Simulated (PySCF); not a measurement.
**MAt cations for M along the chalcogens**

PBE with double-zeta basis sets in PySCF, for the lowest determinant that a PBE0 search found; no spin–orbit coupling. De refers to high-spin ground-configuration atoms (the charge goes to the atom of lower measured ionisation energy or higher electron affinity, which is not always the lowest computed limit). A positive dipole points towards At; it is taken about the centre of mass and depends on that origin.

| M | basis | charged atom | state (unpaired electrons) | Re (Å) | ωe (cm⁻¹) | De (eV) | μ (D) |
| --- | --- | --- | --- | --- | --- | --- | --- |
| O | def2-SVP | At+ | triplet (π ↑↑) | 1.974 | 694 | n/a | 1.77 |
| S | def2-SVP | At+ | triplet (π ↑↑) | 2.378 | 401 | n/a | -1.20 |
| Se | def2-SVP | At+ | triplet (π ↑↑) | 2.500 | 264 | n/a | -0.98 |
| Te | def2-SVP | Te+ | triplet (π ↑↑) | 2.702 | 205 | n/a | -1.87 |

The shortest bond is that of AtO⁺ (1.974 Å), the longest that of TeAt⁺ (2.702 Å).

De is n/a where a free atom or ion gave no sound limit at this level.

Down a group bonds as a rule get longer and wavenumbers fall, partly through the reduced mass; this series shows no clear exception.

These are scalar-relativistic numbers at best; spin–orbit coupling would shift them, the dissociation energy most. States were picked by a PBE0 search and need not be the measured ground states.
